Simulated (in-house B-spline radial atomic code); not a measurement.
RPA and G0W0 for Fl IX (Fl8+), [Rn] 5f14 6d5 7s1, highest spin, as one setting changes: the share of exact exchange in the PBE hybrid start. A dash marks a level of low quasi-particle weight. Computed with an all-electron radial atomic-structure program (B-spline basis): all electrons, scalar-relativistic (spin-free one-electron X2C), finite nucleus, each spin shell either full or empty, empty states to l = 9 with an (l + 1/2)⁻⁴ tail; G0W0 by contour deformation at full frequency.

The configuration is carried over from the isoelectronic series.

Without the two-electron picture change, the correlation of inner shells comes somewhat too large for so heavy an element.

```
share of exact exchange in the PBE hybrid start  mean-field level (eV)  G0W0 level (eV)  RPA correlation (Eh)
                                              0                -106.87    7s up -113.70               -10.594
                                            0.1                      ?                ?                     ?
                                            0.2                -108.01    7s up -113.63               -10.483
                                            0.3                -108.59    7s up -113.60                -10.43
                                            0.4                -109.16    7s up -113.56               -10.377
                                            0.5                -109.73    7s up -113.53               -10.325
                                            0.6                -110.29    7s up -113.50               -10.274
                                            0.7                -110.86    7s up -113.47               -10.224
                                            0.8                -111.43    7s up -113.44               -10.175
                                            0.9                      ?                ?                     ?
                                              1                -112.55    7s up -113.39               -10.079
```

(1) What belongs in the row for 0.1?

(2) What belongs in the row for 0.9?

Answers

(1) mean-field level (eV): -107.44; G0W0 level (eV): 7s up -113.66; RPA correlation (Eh): -10.538.

(2) mean-field level (eV): -111.99; G0W0 level (eV): 7s up -113.42; RPA correlation (Eh): -10.126.

Time and hardware: 5 timed runs behind this took 11 to 12 s of wall time each (median 11 s), on one thread (processor not recorded).
